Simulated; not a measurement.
Results of a calculation; reference values are marked as such.
These are the eigenvalues of the occupied orbitals of an atom or ion with whole-number occupations (hartree). Code: a radial shooting solver on a logarithmic mesh with Libxc functionals. Model: Dirac Kohn-Sham, revPBE, spin-unpolarised, spherical densities, point nucleus.

1s1/2: -7849.354
2s1/2: -1625.995
2p1/2: -1574.284
2p3/2: -1080.002
3s1/2: -439.1046
3p1/2: -416.7818
3p3/2: -296.3161
3d3/2: -266.5838
3d5/2: -247.2583
4s1/2: -127.9718
4p1/2: -117.5266
4p3/2: -82.78156
4d3/2: -68.19591
4d5/2: -62.89242
4f5/2: -43.80790
4f7/2: -42.22938
5s1/2: -34.68254
5p1/2: -30.05487
5p3/2: -19.85168
5d3/2: -13.60098
5d5/2: -12.21481
6s1/2: -7.09560
6p1/2: -5.37092
5f5/2: -4.75324
5f7/2: -4.44051
6p3/2: -3.03886
6d3/2: -1.11126
6d5/2: -0.90527
7s1/2: -0.82261
7p1/2: -0.41241
7p3/2: -0.16076

Which element is it, and in what charge state? The configuration may be excited. Open shells, if any, fill j = l - 1/2 first.

Answer. Z = 116, livermorium, charge 0: Lv in [Rn] 5f14 6d10 7s1 7p5. The list shows which subshells hold electrons but not how many an open one holds; the 1s level, -7849.4 hartree, gives Z - s = 125.3 by -(Z - s)^2/2, which with screening and relativity narrows Z to a few neighbours, and the depths of the outer levels then fix element, charge and occupations together.

Cost: the calculation behind this took 0.27 s on one thread (processor not recorded).
